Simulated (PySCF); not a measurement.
Molecule: `[NH2][Ge@H]([F])[GeH2][SiH3]`, FGe2H8NSi.

Atoms are numbered as in `[NH2:1][Ge@H:2]([F:3])[GeH2:4][SiH3:5]`; H(Xn) means a hydrogen on atom n. Ha(Ge4) is pro-R; Hb(Ge4) is pro-S.

Geometry PBE0-D3(BJ)/def2-SVP throughout; GIAO in PySCF, gas phase, one conformer, non-relativistic; equivalent atoms averaged; basis pcSseg-1.

Task: How do the shifts δ (against NH3, GeMe4, CFCl3, TMS at the same level) depend on the functional? (a selection of nuclei; ppm; last column core-seconds on shared hosts with different chips, so compare them loosely)

Result: 
| functional | kind | N1 | Ge2 | Ge4 | F3 | Si5 | H(Ge2) | H(Si5) | Ha(Ge4) | Hb(Ge4) | core-s |
| --- | --- | --- | --- | --- | --- | --- | --- | --- | --- | --- | --- |
| HF | Hartree–Fock | 23.2 | 38.1 | -308.4 | -157.8 | -90.1 | 5.05 | 3.58 | 3.24 | 3.19 | 15 |
| LDA | LDA | 62.0 | 85.7 | -372.7 | -169.0 | -110.9 | 6.36 | 3.97 | 4.00 | 3.93 | 24 |
| PBE | GGA | 53.1 | 63.8 | -356.0 | -169.4 | -103.1 | 5.97 | 3.83 | 3.70 | 3.63 | 30 |
| BLYP | GGA | 54.8 | 56.9 | -346.3 | -167.3 | -99.8 | 5.90 | 3.75 | 3.64 | 3.55 | 29 |
| BP86 | GGA | 52.8 | 65.2 | -354.8 | -169.2 | -100.3 | 6.01 | 3.84 | 3.75 | 3.68 | 30 |
| OPBE | GGA | 44.7 | 53.5 | -339.7 | -170.0 | -96.4 | 5.74 | 3.79 | 3.63 | 3.56 | 28 |
| KT2 | GGA | 51.3 | 61.7 | -353.2 | -173.5 | -102.4 | 5.91 | 3.78 | 3.65 | 3.58 | 30 |
| KT3 | GGA | 46.2 | 45.9 | -332.2 | -172.2 | -95.9 | 5.60 | 3.65 | 3.45 | 3.38 | 28 |
| B97-D | GGA | 49.6 | 52.8 | -338.7 | -165.0 | -93.4 | 5.88 | 3.72 | 3.67 | 3.59 | 29 |
| B3LYP | global hybrid | 47.2 | 59.4 | -337.9 | -167.3 | -97.8 | 5.70 | 3.71 | 3.55 | 3.49 | 25 |
| PBE0 | global hybrid | 43.6 | 64.2 | -344.7 | -168.8 | -99.8 | 5.69 | 3.77 | 3.59 | 3.53 | 24 |
| mPW1PW91 | global hybrid | 43.1 | 64.7 | -340.4 | -168.6 | -97.4 | 5.68 | 3.75 | 3.58 | 3.53 | 24 |
| WP04 | global hybrid | 39.6 | 35.7 | -283.3 | -169.7 | -79.6 | 5.08 | 3.26 | 3.16 | 3.11 | 42 |
| B97-2 | global hybrid | 42.2 | 56.8 | -336.0 | -167.1 | -94.9 | 5.63 | 3.71 | 3.55 | 3.49 | 41 |
| BHandHLYP | global hybrid | 37.6 | 55.8 | -325.4 | -165.0 | -94.9 | 5.42 | 3.63 | 3.42 | 3.36 | 40 |
| CAM-B3LYP | range-separated hybrid | 43.8 | 69.9 | -340.5 | -163.8 | -100.3 | 5.63 | 3.68 | 3.53 | 3.46 | 56 |
| wB97X-D | range-separated hybrid | 40.2 | 67.7 | -344.6 | -165.9 | -99.2 | 5.59 | 3.73 | 3.53 | 3.47 | 54 |
| LC-wPBE | range-separated hybrid | 35.8 | 81.6 | -346.1 | -160.3 | -100.1 | 5.53 | 3.68 | 3.50 | 3.45 | 69 |

Task: Which nucleus among those listed moves most, in ppm?

Result: Ge4 (germanium bonded to Ge, Si, 2 H): from -372.7 ppm with LDA to -283.3 ppm with WP04. The smallest spread is 0.71 ppm, at H(Si5).

Relativistic effects, spin–orbit coupling among them, are left out; they matter for Ge and for the light atoms bonded to it.
